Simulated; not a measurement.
Someone proposes this structure and relaxes it. Mg2F4, start arrangement: trans-bent.

```xyz
6

Mg     0.0000     0.0000    -1.4100
Mg     0.0000     0.0000     1.4100
F     -1.0890     1.5048    -2.1030
F     -1.0890    -1.5048    -2.1030
F      1.0890     1.5048     2.1030
F      1.0890    -1.5048     2.1030
```
Charge 0, spin multiplicity 1.

### Question
Does this structure survive relaxation with B3LYP (VWN5)-D3(BJ)/def2-TZVP, restricted, and what comes out?

### Answer
After 24 energy evaluations the energy has fallen by 4.77 eV and it ends as separated F2Mg + F2Mg (closest contact F3···F5 10.7 Å), SMILES [F][Mg][F].[F][Mg][F]. Against the start: No longer counted as bonds: Mg1–Mg2 (2.82 → 10.73 Å). The end point (D2h): no bound minimum reached, the pieces drift apart. The path keeps the C2h symmetry of the start, which holds the two F–Mg–F units parallel and side by side, where they repel; the dimer with two bridging F cannot be reached without breaking that symmetry.

Final geometry:
```xyz
6

Mg    -1.7702     0.0000    -5.0662
Mg     1.7702     0.0000     5.0660
F     -1.7667     1.7513    -5.0614
F     -1.7667    -1.7513    -5.0614
F      1.7667     1.7513     5.0616
F      1.7667    -1.7513     5.0616
```

Another start of this set ends 2.59 eV lower at this level (planar, 6 bonds (2 F with 1 neighbour, 2 F with 2 neighbours, 2 Mg with 3 neighbours); D2h). Distances between the pieces and their soft modes are only loosely converged. Bonds are judged by distance (1.2 times the sum of covalent radii, 1.32 for bridging hydrogen, 1.5 where pieces are held stiffly; atoms across a flat four-ring of two O, N, S or halogen bridges, and doubly bridged s-block atoms, are not joined).
